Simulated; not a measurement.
Values are calculated unless marked as measured or tabulated.
Species: Pa. Configuration: [Hg] 5f2 6p5.75 6d1.25 7s2 (fractional occupations, a model configuration).

Code: a radial shooting solver on a logarithmic mesh with Libxc functionals. Model: scalar-relativistic Kohn-Sham, r2SCAN, spin-polarised, spherical densities, finite nucleus; open shells are filled with parallel spins first (spin-orbit coupling, left out, can overturn this in heavy ions); meta-GGA in the generalised Kohn-Sham scheme; Fermi nuclear charge, rms radius 5.6995 fm.

Energy parts (hartree):
total: -27193.6532
kinetic: 31801.8715
electron-nucleus: -68675.2751
Hartree: 10142.7013
exchange-correlation: -462.9510

Orbitals (lengths in bohr, moments of r in powers of bohr):
orbital  occ.  eigenvalue (hartree)      <r>
1s up       1             -4153.335  0.01388
1s down     1             -4153.335  0.01388
2s up       1             -774.6939  0.05826
2s down     1             -774.6931  0.05826
2p up       3             -646.2711  0.05413
2p down     3             -646.2702  0.05413
3s up       1             -195.3991   0.1502
3s down     1             -195.3908   0.1502
3p up       3             -159.5115   0.1542
3p down     3             -159.5029   0.1542
3d up       5             -127.6871   0.1403
3d down     5             -127.6802   0.1403
4s up       1             -49.74667   0.3258
4s down     1             -49.74160   0.3259
4p up       3             -37.97328   0.3502
4p down     3             -37.96958   0.3502
4d up       5             -25.85404   0.3640
4d down     5             -25.84961   0.3641
4f up       7             -12.96482   0.3624
4f down     7             -12.95677   0.3623
5s up       1             -11.01566   0.6844
5s down     1             -10.98827   0.6836
5p up       3              -7.41712   0.7693
5p down     3              -7.37943   0.7681
5d up       5              -3.53257   0.9079
5d down     5              -3.48237   0.9057
6s up       1              -1.76109    1.516
6s down     1              -1.69836    1.517
6p up       3              -0.89166    1.861
6p down  2.75              -0.82805    1.862
7s up       1              -0.17059    4.017
7s down     1              -0.14265    4.344
5f up       2              -0.11917    1.585
6d up    1.25              -0.11096    3.152
6d down     0              -0.05933    3.487
5f down     0              -0.05117    1.608

The highest occupied level is 6d up at -3.019 eV. Spin moment in Bohr magnetons: 3.5.

Time and hardware: the run behind this needed 0.31 s (wall time) on one thread (processor not recorded).
